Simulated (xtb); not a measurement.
C4F5, charge +1, singlet, from a rough starting geometry (a state made from the parent by changing its charge); GFN2-xTB (xtb).

xtb was given this input:
```
$ xtb mol.xyz --gfn 2 --chrg 1 --opt vtight --json

# file mol.xyz
9

F     -0.05924168     2.17967583     0.41561063
C      0.00194271     0.99382808     0.17920419
C      1.16216691     0.19947267    -0.09459016
F      2.36841577     0.49479314    -0.31714395
C      0.33646694    -0.94456677    -0.24445381
F      0.55898386    -2.18170235    -0.53767992
C     -1.00239490    -0.18184250     0.09628990
F     -1.52545920    -0.49131669     1.29929577
F     -1.91353445    -0.10659937    -0.79468729
```

What does xtb print? Leave out banner, timings and long lists.


```
   ID    Z sym.   atoms
    1    9 F      1, 4, 6, 8, 9
    2    6 C      2, 3, 5, 7

           -------------------------------------------------
          |                Calculation Setup                |
           -------------------------------------------------

           -------------------------------------------------
          |                 G F N 2 - x T B                 |
           -------------------------------------------------

          ...................................................
          :                      SETUP                      :
          :.................................................:
          :  # basis functions                  36          :
          :  # atomic orbitals                  36          :
          :  # shells                           18          :
          :  # electrons                        50          :
          :  max. iterations                   250          :
          :  Hamiltonian                  GFN2-xTB          :
          :  restarted?                      false          :
          :  GBSA solvation                  false          :
          :  PC potential                    false          :
          :  electronic temp.          300.0000000     K    :
          :  accuracy                    1.0000000          :
          :  -> integral cutoff          0.2500000E+02      :
          :  -> integral neglect         0.1000000E-07      :
          :  -> SCF convergence          0.1000000E-05 Eh   :
          :  -> wf. convergence          0.1000000E-03 e    :
          :  Broyden damping             0.4000000          :
          :  net charge                          1          :
          :  unpaired electrons                  0          :
          ...................................................

 iter      E             dE          RMSdq      gap      omega  full diag
   1    -31.6931736 -0.316932E+02  0.531E+00    2.72       0.0  T
   2    -31.7062674 -0.130938E-01  0.302E+00    2.15       1.0  T
   3    -31.6710446  0.352228E-01  0.237E+00    2.07       1.0  T
   4    -31.7129582 -0.419136E-01  0.845E-01    2.01       1.0  T
   5    -31.7164194 -0.346121E-02  0.221E-01    1.98       1.0  T
   6    -31.7166701 -0.250734E-03  0.645E-02    2.05       1.0  T
   7    -31.7166873 -0.171722E-04  0.231E-02    2.06       1.4  T
   8    -31.7166880 -0.675566E-06  0.102E-02    2.06       3.3  T
   9    -31.7166881 -0.161311E-06  0.128E-03    2.06      26.1  T
  10    -31.7166881 -0.587878E-08  0.475E-04    2.06      70.2  T
  11    -31.7166881 -0.266478E-09  0.161E-04    2.06     207.0  T

   *** convergence criteria satisfied after 11 iterations ***

         :::::::::::::::::::::::::::::::::::::::::::::::::::::
         ::                     SUMMARY                     ::
         :::::::::::::::::::::::::::::::::::::::::::::::::::::
         :: total energy             -31.544195772049 Eh    ::
         :: gradient norm              0.124077036958 Eh/a0 ::
         :: HOMO-LUMO gap              2.060082514338 eV    ::
         ::.................................................::
         :: SCC energy               -31.716684357316 Eh    ::
         :: -> isotropic ES            0.186494520453 Eh    ::
         :: -> anisotropic ES          0.013487057190 Eh    ::
         :: -> anisotropic XC         -0.024375130654 Eh    ::
         :: -> dispersion             -0.005196522497 Eh    ::
         :: repulsion energy           0.172488585267 Eh    ::
         :: add. restraining           0.000000000000 Eh    ::
         :: total charge               1.000000000000 e     ::
         :::::::::::::::::::::::::::::::::::::::::::::::::::::

      -----------------------------------------------------------
     |                   =====================                   |
     |                        A N C O P T                        |
     |                   =====================                   |
[...]
 * total energy  :   -31.5441958 Eh     change       -0.7810641E-10 Eh
 * total energy  :   -31.5517131 Eh     change       -0.7517353E-02 Eh
 * total energy  :   -31.5532387 Eh     change       -0.1525570E-02 Eh
 * total energy  :   -31.5534678 Eh     change       -0.2290666E-03 Eh
 * total energy  :   -31.5535952 Eh     change       -0.1274617E-03 Eh
 * total energy  :   -31.5536212 Eh     change       -0.2600316E-04 Eh
 * total energy  :   -31.5536258 Eh     change       -0.4556127E-05 Eh
 * total energy  :   -31.5536269 Eh     change       -0.1120290E-05 Eh
 * total energy  :   -31.5536271 Eh     change       -0.2204197E-06 Eh
 * total energy  :   -31.5536272 Eh     change       -0.6185949E-07 Eh
   *** GEOMETRY OPTIMIZATION CONVERGED AFTER 10 ITERATIONS ***
         :: total energy             -31.553627186244 Eh    ::
[...]
        21        2.0000           -0.7718864             -21.0041
        22        2.0000           -0.7624542             -20.7474
        23        2.0000           -0.7563131             -20.5803
        24        2.0000           -0.7446032             -20.2617
        25        2.0000           -0.7324344             -19.9306 (HOMO)
        26                         -0.6616792             -18.0052 (LUMO)
        27                         -0.5404447             -14.7062
        28                         -0.3393441              -9.2340
        29                         -0.3110005              -8.4628
        30                         -0.2190233              -5.9599
        31                         -0.1432412              -3.8978
        32                         -0.1065915              -2.9005
        33                         -0.1041295              -2.8335
        34                         -0.0694699              -1.8904
        35                          0.0630672               1.7161
        36                          0.4412655              12.0074
      -------------------------------------------------------------
                  HL-Gap            0.0707553 Eh            1.9253 eV
             Fermi-level           -0.6970568 Eh          -18.9679 eV

     #   Z          covCN         q      C6AA      α(0)
     1   9 F        0.785     0.090     8.636     3.471
     2   6 C        3.148     0.227    23.016     7.848
     3   6 C        2.956     0.213    23.514     7.954
     4   9 F        0.785    -0.005     9.404     3.622
     5   6 C        3.148     0.227    23.016     7.848
     6   9 F        0.785     0.090     8.636     3.471
     7   6 C        3.722     0.351    15.548     5.631
     8   9 F        0.788    -0.096    10.218     3.776
     9   9 F        0.788    -0.096    10.218     3.776

 Mol. C6AA /au·bohr⁶  :       1118.088293
 Mol. C8AA /au·bohr⁸  :      25918.403878
 Mol. α(0) /au        :         47.396941

Wiberg/Mayer (AO) data.
largest (>0.10) Wiberg bond orders for each atom

 ---------------------------------------------------------------------------
     #   Z sym  total        # sym  WBO       # sym  WBO       # sym  WBO
 ---------------------------------------------------------------------------
     1   9 F    1.554 --     2 C    1.283
     2   6 C    3.890 --     3 C    1.294     1 F    1.283     7 C    0.892
                             5 C    0.153
     3   6 C    3.938 --     2 C    1.294     5 C    1.294     4 F    1.143
     4   9 F    1.368 --     3 C    1.143
     5   6 C    3.890 --     3 C    1.294     6 F    1.283     7 C    0.892
                             2 C    0.153
     6   9 F    1.554 --     5 C    1.283
     7   6 C    3.923 --     9 F    1.016     8 F    1.016     5 C    0.892
                             2 C    0.892
     8   9 F    1.186 --     7 C    1.016
     9   9 F    1.186 --     7 C    1.016
 ---------------------------------------------------------------------------

Topologies differ in total number of bonds
Writing topology from bond orders to xtbtopo.mol

molecular dipole:
                 x           y           z       tot (Debye)
 q only:        0.645       0.112      -0.090
   full:        0.768       0.135      -0.107       2.001
molecular quadrupole (traceless):
                xx          xy          yy          xz          yz          zz
 q only:       -1.861      -1.009       4.816      -0.451       1.747      -2.954
  q+dip:       -3.051      -1.354       5.479      -0.220       1.827      -2.428
   full:       -3.749      -1.389       4.510       0.207       1.292      -0.761

optimized geometry written to: xtbopt.xyz

           -------------------------------------------------
          | TOTAL ENERGY              -31.553627186244 Eh   |
          | GRADIENT NORM               0.000087820646 Eh/α |
          | HOMO-LUMO GAP               1.925349056635 eV   |
           -------------------------------------------------
```
